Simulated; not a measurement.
## Ligand exchange: C2H5ClZn + CH3F → C2H5FZn + CH3Cl

Gas-phase species: C2H5ClZn `C[CH2][Zn][Cl]`, singlet; CH3F (fluoromethane) `CF`, singlet; C2H5FZn `C[CH2][Zn][F]`, singlet; CH3Cl `CCl`, singlet. The partners trade Cl for F: Zn–Cl and C–F bonds give way to Zn–F and C–Cl.

Shapes, held fixed at every level: PBE0-D4/def2-TZVP. Programs: an electronic-structure code. The zero-point and thermal change to 298 K, harmonic and unscaled (PBE0-D4/def2-TZVP), is -2.4 kJ/mol.

```
               level                    kind  ΔH(298 K) (kJ/mol) core time (sum over the molecules)
         HF/def2-SVP            Hartree–Fock               +64.0                                  –
       HF/def2-TZVPP            Hartree–Fock               +53.3                                  –
    SPW92/def2-TZVPP                     LDA               +26.8                               10 s
r2SCAN-D4/def2-TZVPP                meta-GGA               +29.5                               42 s
 BHLYP-D4/def2-TZVPP           global hybrid               +40.1                               25 s
  wB97X-V/def2-TZVPP  range-separated hybrid               +30.7                               65 s
  wB97M-V/def2-TZVPP  range-separated hybrid               +31.5                               91 s
```

wB97M-V/def2-TZVPP gives ΔH(298 K) = +31.5 kJ/mol; the levels span +26.8 to +64.0. The median of the levels is +31.5. No measured value is set beside it here. Relativity is left out for Zn. Core time is wall time times threads, on shared x86 and Arm servers, and rough.

Time and hardware: 32 timed runs behind this (inputs of 5 to 9 atoms) needed 0.25 s to 2 min of wall time each (median 2.9 s), on 2 to 4 threads of Arm Neoverse V1 or Arm Neoverse V2 (where recorded). For example: BHLYP-D4/def2-TZVPP single point (4 runs), 0.6 to 2.7 s each; PBE0-D4/def2-TZVP vibrational analysis (4 runs), 7.5 s to 1.7 min each. The times give a sense of scale, and aren't a controlled comparison. Some hosts were shared with other jobs. The program was a development build.
